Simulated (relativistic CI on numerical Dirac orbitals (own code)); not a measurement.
# Calculated levels, Db7+

Method of calculation: Dirac-Coulomb-Breit CI, separate exchange-only KLI orbitals for each configuration, QED by a radiative potential, unscaled Slater integrals (own radial code, finite nucleus).

CI space (outside the closed core [Xe] 4f14): 5d10.5f12.6s2.6p6, 5d10.5f13.6s2.6p5, 5d10.5f12.6s2.6p5.6d, 5d10.5f11.6s2.6p6.6d, 5d10.5f11.6s2.6p6.7s, 5d10.5f11.6s2.6p6.5g, 5d10.5f12.6s2.6p5.7s, 5d10.5f13.6s.6p6, 5d10.5f12.6s.6p6.6d, 5d10.5f11.6s2.6p6.7p, 5d10.5f12.6s2.6p5.6g, 5d10.5f12.6s.6p6.6f, 5d10.5f11.6s2.6p6.7d, 5d10.5f11.6s2.6p6.8s, 5d10.5f12.6s2.6p5.7d, 5d9.5f13.6s2.6p6, 5d10.5f11.6s2.6p6.9s, 5d10.5f13.6p6.6d, 5d10.5f14.6p6, 5d10.5f14.6p5.6d, 5d10.5f14.6p5.7s. Double excitations out of closed p, d and f shells are left out; levels of such configurations are missing from the list, as are those of other unlisted configurations, and high levels can miss mixing partners.

The lowest level is 5d10.5f12.6s2.6p6 3H_6, with 97 % of that term; Hund's rules for 5d10.5f12.6s2.6p6 give 3H with J = 6, in agreement.

```
No.         Configuration  Term  J  E (cm⁻¹)    %           Next component (%)                 jj configuration (%)
  1     5d10.5f12.6s2.6p6    3H  6       0.0   97                         3 1I                         5f7/2^6 (96)
  2     5d10.5f12.6s2.6p6    3F  4    3422.7   57                        34 1G                         5f7/2^6 (95)
  3     5d10.5f12.6s2.6p6    1D  2   19148.0   49                        32 3F                         5f7/2^6 (86)
  4     5d10.5f12.6s2.6p6    3H  5   25090.0  100                                             5f5/2^5 5f7/2^7 (100)
  5     5d10.5f12.6s2.6p6    1G  4   29631.9   33                        30 3H                 5f5/2^5 5f7/2^7 (91)
  6     5d10.5f12.6s2.6p6    3F  3   29789.2   64      14 5d10.5f13.6s2.6p5 1F                 5f5/2^5 5f7/2^7 (64)
  7     5d10.5f13.6s2.6p5    1F  3   33754.2   40      32 5d10.5f12.6s2.6p6 3F                 5f7/2^7 6p3/2^3 (63)
  8     5d10.5f13.6s2.6p5    3F  4   34071.8   68                        11 1G                 5f7/2^7 6p3/2^3 (86)
  9     5d10.5f13.6s2.6p5    3G  5   34968.0  100                                             5f7/2^7 6p3/2^3 (100)
 10     5d10.5f12.6s2.6p6    3P  0   46462.8   77                        23 1S                         5f7/2^6 (88)
 11     5d10.5f12.6s2.6p6    3P  2   46524.3   55                        41 3F                 5f5/2^5 5f7/2^7 (75)
 12     5d10.5f13.6s2.6p5    1D  2   50871.2   49                        40 3D                 5f7/2^7 6p3/2^3 (92)
 13     5d10.5f12.6s2.6p6    1I  6   53230.4   97                         3 3H                 5f5/2^5 5f7/2^7 (96)
 14     5d10.5f12.6s2.6p6    3H  4   53817.9   64                        27 1G                 5f5/2^4 5f7/2^8 (94)
 15     5d10.5f13.6s2.6p5    3F  3   56570.6   55                        19 3G         5f5/2^5 5f7/2^8 6p3/2^3 (95)
 16     5d10.5f12.6s2.6p6    3P  1   57515.3  100                                             5f5/2^5 5f7/2^7 (100)
 17     5d10.5f13.6s2.6p5    3F  2   63909.5   54                        33 3D         5f5/2^5 5f7/2^8 6p3/2^3 (96)
 18     5d10.5f13.6s2.6p5    3D  1   71287.6  100                                     5f5/2^5 5f7/2^8 6p3/2^3 (100)
 19     5d10.5f13.6s2.6p5    3G  4   71903.8   48                        45 1G         5f5/2^5 5f7/2^8 6p3/2^3 (89)
 20     5d10.5f12.6s2.6p6    1D  2   72162.3   49                        26 3P                 5f5/2^4 5f7/2^8 (83)
 21     5d10.5f12.6s2.6p6    1S  0  111766.8   77                        23 3P                 5f5/2^4 5f7/2^8 (88)
 22     5d10.5f13.6s2.6p5    3D  3  254541.8   58                        27 3F          5f7/2^7 6p1/2 6p3/2^4 (100)
 23     5d10.5f13.6s2.6p5    1G  4  259896.7   39                        38 3G           5f7/2^7 6p1/2 6p3/2^4 (99)
 24          5f11(4I°).6d   5G°  6  269571.5   47                       16 5H°                   5f7/2^5 6d3/2 (74)
 25  5f12(3H).6p5<4I°>.6d   5G°  6  272394.5   69                       13 5H°           5f7/2^6 6p3/2^3 6d3/2 (81)
 26          5f11(4I°).6d   5H°  7  272644.3   51                       14 3I°                   5f7/2^5 6d3/2 (69)
 27     5d10.5f13.6s2.6p5    3G  3  274770.8   75                        18 1F  5f5/2^5 5f7/2^8 6p1/2 6p3/2^4 (100)
 28  5f12(3F).6p5<4G°>.6d   5D°  4  277191.8   25                       16 3F°           5f7/2^6 6p3/2^3 6d3/2 (59)
 29          5f11(4I°).6d   3L°  9  277822.3   44                       23 5L°                   5f7/2^5 6d3/2 (87)
 30          5f11(4I°).6d   5I°  8  278144.3   26                       25 3K°                   5f7/2^5 6d3/2 (74)
 31  5f12(3H).6p5<4H°>.6d   5F°  5  280082.1   38                       24 5G°           5f7/2^6 6p3/2^3 6d3/2 (78)
 32  5d10.5f12.6s2.6p5.6d   3D°  3  281753.8   16  15 5d10.5f11.6s2.6p6.6d 3D°                   5f7/2^5 6d3/2 (48)
 33  5f12(3H).6p5<2H°>.6d   3F°  4  282083.2   18                       18 3G°           5f7/2^6 6p3/2^3 6d3/2 (58)
 34  5f12(3H).6p5<2H°>.6d   3I°  6  282447.4   15  11 5d10.5f11.6s2.6p6.6d 3H°           5f7/2^6 6p3/2^3 6d3/2 (52)
 35          5f11(2H°).6d   3H°  5  283881.4   20  13 5d10.5f12.6s2.6p5.6d 3H°                   5f7/2^5 6d3/2 (41)
 36  5f12(3H).6p5<4H°>.6d   5I°  7  284488.4   24                       19 5H°           5f7/2^6 6p3/2^3 6d3/2 (69)
 37          5f11(2G°).6d   3G°  5  285957.8   20                       18 5G°                   5f7/2^5 6d3/2 (72)
 38          5f11(2D°).6d   3F°  2  286263.5   26                       19 3D°                   5f7/2^5 6d3/2 (70)
 39  5f12(3H).6p5<2G°>.6d   3I°  6  286924.5   20                       13 1I°           5f7/2^6 6p3/2^3 6d3/2 (50)
 40  5f12(3F).6p5<2D°>.6d   3G°  4  288013.3   16                       15 3H°           5f7/2^6 6p3/2^3 6d3/2 (54)
 41     5d10.5f13.6s2.6p5    3F  2  289336.2   39                        38 1D   5f5/2^5 5f7/2^8 6p1/2 6p3/2^4 (99)
 42  5f12(3F).6p5<4G°>.6d   5F°  5  289859.3   21                       18 3G°           5f7/2^6 6p3/2^3 6d3/2 (72)
 43  5f12(3H).6p5<4H°>.6d   5G°  6  290175.0   27                       17 3H°           5f7/2^6 6p3/2^3 6d3/2 (57)
 44  5f12(1G).6p5<2G°>.6d   3F°  3  290358.4   24                       17 3G°           5f7/2^6 6p3/2^3 6d3/2 (56)
 45  5f12(3H).6p5<4I°>.6d   3L°  9  290744.5   52                       33 5L°           5f7/2^6 6p3/2^3 6d3/2 (91)
```

Energies count from the lowest computed level; ° marks odd parity. Percentages are summed over parent terms; the parents shown are those of the largest component, closed shells are left out there, and <> holds an intermediate term. Filled j subshells are mostly left out of the jj labels.

The mean weight of the leading LS term, summed over parents, in these 45 levels is 50 %, and that of the leading jj configuration (from the same eigenvectors) 80 %, so jj coupling describes them better and the LS labels are nominal.

At this charge configurations can still be misplaced by up to about 7 % of their energy. Terms inside the open d or f shell come out 10 to 20 % too wide with unscaled integrals. Levels and lines within the n = 5 or 6 shells can be off by up to 10 % or somewhat more, and those that change n by about 2 %, since core polarisation is missing. Levels that differ in their count of f electrons can be misplaced by several ten thousand cm⁻¹, since the correlation energy of f electrons is missing or only estimated; rates across such gaps can be off by orders of magnitude.

LS names give the leading component of a level, which can be under half, so a name can repeat, a term be missing and a line seem to break the LS rules.

Cost: the run behind this took 7.2 s on one thread of Intel Xeon 6975P-C (Granite Rapids). The host was shared with other jobs.
